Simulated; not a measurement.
All-electron atom: Cm in [Rn] 5f6.5 6d1.5 7s2 (fractional occupations, a model configuration). Method: Dirac Kohn-Sham, PBE, spin-unpolarised, spherical densities, finite nucleus; open shells are shared between the two j in proportion to 2j + 1; Fermi nuclear charge, rms radius 5.8153 fm; computed with a radial shooting solver on a logarithmic mesh with Libxc functionals.

Normalised radial functions P(r) = r R(r) (large component), r in bohr:

r,6d3/2
0.002216,0.0001
0.003027,0.0003
0.004168,0.0006
0.00574,0.0012
0.007905,0.0025
0.01089,0.0052
0.01499,0.0108
0.02065,0.0215
0.02843,0.0406
0.03916,0.0703
0.05392,0.1068
0.07426,0.1313
0.1014,0.1092
0.1397,0.0102
0.1924,-0.1294
0.2649,-0.1786
0.3649,-0.0291
0.5025,0.2125
0.692,0.2656
0.9529,0.0048
1.312,-0.3747
1.807,-0.6084
2.469,-0.6136
3.4,-0.4731
4.682,-0.2873
6.448,-0.1318
8.88,-0.0431
12.23,-0.0087

6d3/2: eigenvalue -2.870 eV, 3 radial nodes at r = 0.143, 0.379, 0.957 bohr, <r> = 2.89 bohr, 90 % of the charge inside 4.60 bohr.

The calculation behind this took 0.28 s (wall time) on one thread (processor not recorded).
